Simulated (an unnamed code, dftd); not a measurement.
Species: H₃SiO, charge 0, doublet. H3SiO (SMILES [O][SiH3], doublet).
B3LYP-D3(BJ)/def2-TZVP minimum from the unnamed code:
```xyz
5

O      1.1629    -0.2024    -0.0914
Si    -0.4678     0.0693     0.0351
H     -1.0706    -0.6117     1.2040
H     -1.2030    -0.2867    -1.2002
H     -0.4806     1.5469     0.2355
```
Charge 0, spin multiplicity 2.

Quantity: enthalpy of formation at 298 K (by atomisation, with harmonic B3LYP-D3(BJ) thermal terms and the atoms' measured values of the G2/97 table; no spin-orbit terms), in kcal/mol. UHF or UKS for unpaired electrons; spin-orbit terms are left out. Correlated methods leave the cores frozen. Rows without X2C or -DK are non-relativistic. CBS(X,Y): correlation extrapolated as X^-3, Hartree-Fock from the larger set. A bracket is a step between two methods taken in the basis named. Functionals run without relativity, which enters their misses. 'core' is core correlation in cc-pwCVTZ (1s frozen past Ne), 'X2C' scalar relativity in cc-pVTZ-DK, both at CCSD(T). Where a partner has so few electrons that a lower coupled-cluster level is exact, that level stands in.

```
level                                                                                        program  enthalpy of formation at 298 K (kcal/mol)  difference against the last row
------------------------------------------------------------------------------------  --------------  -----------------------------------------  -------------------------------
PBE-D3(BJ)/def2-TZVPD                                                                unnamed + dftd3                                       -2.4                             -0.2
r2SCAN-D3(BJ)/def2-TZVPD                                                             unnamed + dftd3                                       -4.9                             -2.7
r2SCAN-D4/def2-TZVPD                                                                 unnamed + dftd4                                       -4.8                             -2.6
r2SCAN/def2-TZVPD                                                                            unnamed                                       -4.5                             -2.3
PBE0/def2-TZVPD                                                                              unnamed                                        4.8                              7.0
r2SCANh/def2-TZVPD                                                                           unnamed                                       -1.9                              0.3
CAM-B3LYP/def2-TZVPD                                                                         unnamed                                       -4.7                             -2.5
MP2/cc-pV(D+d)Z                                                                              unnamed                                       33.8                             36.0
MP2/cc-pV(T+d)Z                                                                              unnamed                                       11.1                             13.3
MP2/cc-pV(Q+d)Z                                                                              unnamed                                        4.2                              6.4
CCSD(T)/CBS(cc-pV(T+d)Z,cc-pV(Q+d)Z)                                                         unnamed                                       -2.9                             -0.7
CCSDT(Q)/cc-pV(D+d)Z                                                                         unnamed                                       30.2                             32.4
CCSDT(Q)/cc-pV(T+d)Z                                                                         unnamed                                        7.8                             10.0
CCSD(T)/CBS(cc-pV(T+d)Z,cc-pV(Q+d)Z) + [CCSDT(Q) - CCSD(T)]/cc-pV(D+d)Z + core + X2C         unnamed                                       -2.4                             -0.2
CCSD(T)/CBS(cc-pV(T+d)Z,cc-pV(Q+d)Z) + [CCSDT(Q) - CCSD(T)]/cc-pV(T+d)Z + core + X2C         unnamed                                       -2.2                              0.0
```
